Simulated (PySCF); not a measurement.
Correlation energy of Po (polonium, neutral)

[Xe] 4f14 5d10 6s1 6p5, high-spin 3P determinant (an excited configuration). Computed with PySCF 2.14 in x2c-QZVPPall (16s10p9d6f1g, 142 functions), with the spin-free X2C one-electron Hamiltonian (Gaussian nucleus). Frozen: [Kr] 4d10 4f14; 24 electrons correlated.

MP2 pair energies summed by pair of shells (mhartree):

```
 pair   energy  share (%)
5d-5d  -271.22       37.7
5d-6p  -128.51       17.8
6p-6p   -96.05       13.3
5p-5d   -93.79       13.0
5p-5p   -31.80        4.4
5d-6s   -25.09        3.5
5s-5d   -22.03        3.1
5s-5p   -14.72        2.0
6s-6p   -14.52        2.0
5p-6p   -12.54        1.7
5p-6s    -4.86        0.7
5s-5s    -2.99        0.4
5s-6p    -1.47        0.2
5s-6s    -0.65        0.1
```

Total MP2 correlation energy: -720.22 mhartree.

Same-spin part -246.77 and opposite-spin part -473.45 mhartree; SCS-MP2 scales them by 1/3 and 6/5 to -650.40 mhartree.

This basis was not built for core-valence correlation, so the inner-shell part is incomplete.
